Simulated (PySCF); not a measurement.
Substituent effects on heavy-element NMR

GIAO PBE0/pcSseg-1 with x2c-TZVPall-2c (s decontracted) on the heavy atoms, X2C, PBE0-D3(BJ)/def2-SVP geometries, gas phase, PySCF. M is the heaviest atom of each compound, L the lightest kind of atom bonded to it; the spin change is spin–orbit less spin-free X2C; one conformer each, equivalent atoms averaged; a dash stands where the basis or a missing run makes a value unusable.

Known, with spin–orbit coupling:
```csv
compound,M,"σ(M), ppm","δ(M), ppm (reference)",L,"σ(L), ppm","spin change at L, ppm","size of Vzz(M), au","ρ(M) less the first compound's, bohr⁻³"
[RuCp(CO)2(NCH)]+,Ru,90,-1890 (RuO4),C,91.2,+1.3,1.54,–
[RuCp(CO)2(CNH)]+,Ru,1063,-2862 (RuO4),C,90.6,+1.1,1.45,+1.2
```

Q: Fill in the table for: [RuCp(CO)3]+; [RuCp(CO)2(CS)]+; [RuCp(CO)2(H2O)]+; [RuCp(CO)2(PH3)]+; [RuCp(CO)2(H2S)]+; [RuCp(CO)2(C2H2)]+.

A: 
```csv
compound,M,"σ(M), ppm","δ(M), ppm (reference)",L,"σ(L), ppm","spin change at L, ppm","size of Vzz(M), au","ρ(M) less the first compound's, bohr⁻³"
[RuCp(CO)3]+,Ru,1116,-2915 (RuO4),C,89.5,+1.0,1.47,+1.1
[RuCp(CO)2(CS)]+,Ru,854,-2653 (RuO4),C,88.3,+1.0,1.32,+1.7
[RuCp(CO)2(H2O)]+,Ru,-844,-959 (RuO4),C,91.8,+1.4,1.83,-0.6
[RuCp(CO)2(PH3)]+,Ru,1154,-2953 (RuO4),C,91.6,+1.0,1.47,+0.7
[RuCp(CO)2(H2S)]+,Ru,494,-2294 (RuO4),C,91.6,+1.1,1.53,+0.1
[RuCp(CO)2(C2H2)]+,Ru,799,-2598 (RuO4),C,88.0,+1.1,1.23,+0.4
```

Timing: 16 timed runs behind this (inputs of 17 to 19 atoms) took 3.5 to 18 min of wall time each (median 8.2 min), on one thread of Arm Neoverse V1 or Arm Neoverse V2. The hosts were shared, so the times are rough.
